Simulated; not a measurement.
`BC[SiH2][NH][AlH2]` + `OC(F)Cl` → `BOC(F)Cl` + `C[SiH2][NH][AlH2]`  (ligand exchange at a B–C bond)

Program: an electronic-structure code. Geometries: PBE0-D4/def2-TZVP. ΔE: electronic, gas phase. CCSD(T)/CBS adds triple-zeta CCSD(T) − MP2 to the extrapolated MP2 energy (def2 sets, frozen cores). Functionals use def2-TZVPP. B3LYP here is the variant with VWN-RPA as its local correlation; programs differ in this. Each species was taken in one conformer, which may not be the lowest.

```tsv
level	ΔE (kJ/mol)	difference from CCSD(T)/CBS
PBE-D4	-98.3	7.6
PBE0-D4	-99.2	6.7
B3LYP-D4	-108.5	-2.6
PBE	-99.4	6.5
r2SCAN	-102.3	3.6
PBE0	-100.1	5.8
HF/def2-TZVPP	-116.0	-10.1
SCS-MP2/def2-TZVPP	-110.2	-4.3
HF/CBS(def2)	-116.9	-11.0
MP2/CBS(def2)	-104.9	1.0
CCSD(T)/CBS	-105.9	0
```

Largest T1 diagnostic among the species: 0.013.

In def2-TZVPP, CCSD(T) changes the Hartree–Fock value by +7.9 kJ/mol (the triples alone add +0.7 kJ/mol) and MP2 changes it by +9.0 kJ/mol.

CCSD(T)/CBS has its own doubt, a few kJ/mol and more with outer-core shells, so smaller differences from it don't rank the levels.

Wall-clock times of runs on species here (6 to 14 atoms): PBE-D4/def2-TZVPP single point (4 runs), 1.5 to 3.6 s each; CCSD(T)/def2-TZVPP single point (4 runs), 29 s to 13 min each. They ran on 2 to 4 threads of Arm Neoverse V1 or Arm Neoverse V2. The hosts were shared with other jobs. The program was a development build.
